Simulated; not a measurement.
The structure below was handed to an optimiser as a first guess. C5H10Si (intended: SMILES C#C[Si](C)(C)C), positions of C1 and Si2 exchanged.

```xyz
16

C     -0.0195     0.0085     0.0012
Si    -1.2106    -1.0199    -1.0028
C      0.0210     1.7490    -0.6722
C     -0.5755     0.0431     1.7828
C      1.6412    -0.7180    -0.1002
C      2.7434    -1.2002    -0.1674
H     -2.2251    -0.5755    -0.9406
H     -1.2346    -2.0542    -0.6025
H     -0.8801    -1.0403    -2.0616
H     -0.9940     2.1925    -0.6101
H      0.3513     1.7283    -1.7310
H      0.7287     2.3601    -0.0754
H      0.1323     0.6544     2.3793
H     -1.5903     0.4871     1.8441
H     -0.5997    -0.9913     2.1828
H      3.7114    -1.6237    -0.2265
```
Charge 0, spin multiplicity 1.

**Question.** What does the optimisation end at, by PBE0/def2-TZVP, restricted as run?

**Answer.** After 9 energy evaluations the energy has fallen by 236.6 kcal/mol and it settles, with no atom migrating, into the isomer that the exchange set up, SMILES C#CC(C)(C)[SiH3]. Against the start: Newly counted as bonds: C1–C3 (1.87 → 1.54 Å), C1–C4 (1.87 → 1.54 Å). The end point (Cs): minimum.

Final geometry:
```xyz
16

C      0.0480     0.1011     0.0819
Si    -1.1276    -0.9830    -0.9570
C      0.0655     1.5261    -0.4895
C     -0.4280     0.1147     1.5416
C      1.3630    -0.5078    -0.0217
C      2.4418    -1.0302    -0.1225
H     -2.4975    -0.4009    -0.8854
H     -1.1582    -2.3657    -0.4154
H     -0.6823    -1.0048    -2.3738
H     -0.9342     1.9667    -0.4493
H      0.4072     1.5388    -1.5261
H      0.7401     2.1585     0.0948
H      0.2406     0.7300     2.1506
H     -1.4350     0.5346     1.6117
H     -0.4419    -0.8896     1.9687
H      3.3982    -1.4887    -0.2088
```

Another start of this set ends 37.3 kcal/mol lower at this level (the intended structure, SMILES C#C[Si](C)(C)C; C3v). Bonds are judged by distance (1.2 times the sum of covalent radii, 1.32 for bridging hydrogen, 1.5 where pieces are held stiffly; atoms across a flat four-ring of two O, N, S or halogen bridges, and doubly bridged s-block atoms, are not joined).

The first relaxation and Hessian took around 15 core-minutes (rough).
